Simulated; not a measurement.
Gas-phase reaction R1 + R2 → P1, each structure at its B3LYP-D3(BJ)/def2-TZVP stationary point, reached from a drawn start (curvature not checked).
P1, H6OSi (SMILES O.[SiH4]) (charge 0, multiplicity 1, Z-matrix in Å and degrees):
```
Si
H 1 1.4762
H 1 1.4794 2 110.98
H 1 1.4803 2 110.75 3 122.65
H 1 1.4848 2 108.82 4 118.50
O 3 2.9908 1 81.26 2 62.18
H 6 0.9630 3 75.93 1 158.55
H 6 0.9631 7 105.41 3 118.03
```
R1, SiH4 (SMILES [SiH4]) (charge 0, multiplicity 1):
```csv
atom,x (Å),y (Å),z (Å)
Si,0.0000,0.0000,0.0000
H,0.8545,0.8545,0.8545
H,0.8545,-0.8545,-0.8545
H,-0.8545,0.8545,-0.8545
H,-0.8545,-0.8545,0.8545
```
R2, H2O (SMILES O) (charge 0, multiplicity 1):
```json
[
 {"atom": "O", "x (Å)": "0.0000", "y (Å)": "0.0000", "z (Å)": "0.3896"},
 {"atom": "H", "x (Å)": "0.0000", "y (Å)": "0.7650", "z (Å)": "-0.1949"},
 {"atom": "H", "x (Å)": "0.0000", "y (Å)": "-0.7650", "z (Å)": "-0.1949"}
]
```

P less R. No zero-point or thermal terms. One arrangement of each flexible species, with no search for the lowest. No counterpoise correction.

Correlated levels freeze the cores.

Run with an electronic-structure code (Gaussian basis) for Hartree–Fock, density functionals and correlated methods. No computed number here is a measurement.

Total energies in hartree:

```csv
structure,PBE/def2-TZVPPD,B3LYP/def2-TZVPPD,CCSD(T)/aug-cc-pV(Q+d)Z
P1,-368.106757,-368.387131,-367.819170
R1,-291.721720,-291.917297,-291.453057
R2,-76.383563,-76.469448,-76.363535
```

**Question.** Work out the reaction energy at each level in kcal/mol (1 hartree = 627.50947 kcal/mol), and say how far PBE/def2-TZVPPD lies from CCSD(T)/aug-cc-pV(Q+d)Z.

**Answer.** 
- PBE/def2-TZVPPD: (-368.106757) − (-291.721720) − (-76.383563) = -0.001474 hartree = -0.92 kcal/mol
- B3LYP/def2-TZVPPD: (-368.387131) − (-291.917297) − (-76.469448) = -0.000386 hartree = -0.24 kcal/mol
- CCSD(T)/aug-cc-pV(Q+d)Z: (-367.819170) − (-291.453057) − (-76.363535) = -0.002578 hartree = -1.62 kcal/mol
PBE/def2-TZVPPD less CCSD(T)/aug-cc-pV(Q+d)Z: 0.70 kcal/mol. CCSD(T)/aug-cc-pV(Q+d)Z is the level counted from, the highest shown, and no exact or measured value.

The program is a code for electronic structure.
